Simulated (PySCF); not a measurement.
Identify the unknown among the candidates.

All candidates are C6H16NPSi.

| technique | computed result |
| --- | --- |
| 1H NMR | chemical shifts (computed TMS as zero) by class: 4.06 (3 H), 2.87 (4 H), 1.69 (4 H), 1.28 (3 H), 0.77 (2 H) ppm [GIAO PBE0/pcSseg-1] |
| NMR, other nuclei | isotropic shieldings of nuclei other than C and H, by class: 184 (1 N), 420 (1 Si), 265 (1 P) ppm [GIAO PBE0/pcSseg-1] |
| Rotational structure | rotational constants A, B, C: 1.651, 0.846, 0.622 GHz [GFN2-xTB] |
| Dipole | 1.07 D [PBE0/pcSseg-1] |
| 13C NMR | chemical shifts (computed TMS as zero) by class: 54.6 (2 C), 26.4 (2 C), 26.3 (1 C), 15.0 (1 C) ppm [GIAO PBE0/pcSseg-1] |

The electronic properties come from PySCF, for the isolated species, density fitting. Levels stand in brackets. The structure is a single GFN2-xTB conformer in the gas phase; no vibrational or solvent corrections. Each NMR value is the plain mean over a class of atoms that symmetry, rotation or inversion makes alike.

Task: Which candidate is it?
A. `C=NCC(C)(C)C[SiH2]P`
B. `CP(C[SiH3])N1CCCC1`
C. `[H]/N=C\CC(C)(C)C[SiH2]P`
D. `CC/C([SiH3])=P/N(C)CC`
E. `CCP1(=N)CC[SiH2]CC1`

Result: B. It is `CP(C[SiH3])N1CCCC1`. Numbering: `[CH3:1][P:2]([CH2:3][SiH3:4])[N:5]1[CH2:6][CH2:7][CH2:8][CH2:9]1`. 6 carbons fall into 4 classes; from least to most shielded: ring sp3 carbon bound to nitrogen [C6/C9] (54.6 ppm, 2 C), ring CH2 carbon [C7/C8] (26.4 ppm, 2 C), chain sp3 carbon bound to phosphorus [C1] (26.3 ppm), chain sp3 carbon bound to silicon [C3] (15.0 ppm). Hydrogen classes from least to most shielded: 3 H on an SiH3 silicon, Si4 (4.06 ppm), 4 H on 2 like atoms (sp3 carbon bound to nitrogen), C6/C9 (2.87 ppm), 4 H on 2 ring CH2 carbons, C7/C8 (1.69 ppm), 3 H on an sp3 carbon bound to phosphorus, C1 (1.28 ppm, a mean of values up to 0.7 ppm apart in this geometry), 2 H on an sp3 carbon bound to silicon, C3 (0.77 ppm, a mean of values up to 0.6 ppm apart in this geometry). The other shieldings belong to: 184 ppm, nitrogen bonded to 2 C and P [N5]; 420 ppm, SiH3 silicon [Si4]; 265 ppm, three-coordinate phosphorus [P2]. The optimised geometry has point group C1 and is an asymmetric top.

The others, at the same levels:
- `C=NCC(C)(C)C[SiH2]P` fails: it has 5 carbon classes against 4; its computed 13C shifts are 157.7 (1 C), 76.3 (1 C), 36.3 (1 C), 31.0 (2 C), 28.0 (1 C) ppm, 1H shifts are 7.84 (1 H), 7.46 (1 H), 4.34 (2 H), 3.34 (2 H), 1.25 (6 H), 0.87 (2 H), 0.84 (2 H) ppm and rotational constant A is 1.538 GHz (against 1.651 GHz).
- `CCP1(=N)CC[SiH2]CC1` fails: its computed 13C shifts are 32.1 (1 C), 29.5 (2 C), 7.3 (1 C), 4.4 (2 C) ppm, 1H shifts are 4.12 (1 H), 3.99 (1 H), 2.06 (2 H), 1.94 (2 H), 1.34 (2 H), 1.26 (2 H), 1.24 (3 H), 0.90 (2 H), -1.03 (1 H) ppm and rotational constant A is 2.156 GHz (against 1.651 GHz).
- `[H]/N=C\CC(C)(C)C[SiH2]P` fails: it has 5 carbon classes against 4; its computed 13C shifts are 176.9 (1 C), 63.2 (1 C), 35.1 (1 C), 30.9 (2 C), 30.8 (1 C) ppm, 1H shifts are 10.93 (1 H), 7.98 (1 H), 4.48 (2 H), 2.15 (2 H), 1.10 (2 H), 1.10 (6 H), 0.91 (2 H) ppm and rotational constant A is 1.434 GHz (against 1.651 GHz).
- `CC/C([SiH3])=P/N(C)CC` fails: it has 6 carbon classes against 4; its computed 13C shifts are 201.0 (1 C), 50.3 (1 C), 43.5 (1 C), 36.7 (1 C), 18.2 (1 C), 11.7 (1 C) ppm, 1H shifts are 4.33 (3 H), 3.12 (2 H), 2.94 (3 H), 2.85 (2 H), 1.54 (3 H), 1.30 (3 H) ppm and smallest rotational constant is 0.555 GHz (against 0.622 GHz).

Each candidate is one conformer, not necessarily the lowest. The conformers computed, where there is a choice (atom-mapped SMILES and torsion angles):
- `[CH3:1][CH2:2]/[C:3]([SiH3:4])=[P:5]/[N:6]([CH3:7])[CH2:8][CH3:9]`: C1–C2–C3–Si4 173°, C3–P5–N6–C7 67°, P5–N6–C8–C9 -75°

The conformers of `CP(C[SiH3])N1CCCC1`, `C=NCC(C)(C)C[SiH2]P`, `CCP1(=N)CC[SiH2]CC1` and `[H]/N=C\CC(C)(C)C[SiH2]P` aren't listed.

Cost: 5 timed runs behind this (PBE0/pcSseg-1 NMR shielding; inputs of 25 atoms) took 46 to 76 s of wall time each (median 74 s), on one thread of Arm Neoverse V1 or Arm Neoverse V2 (where recorded). Some hosts were shared with other jobs.
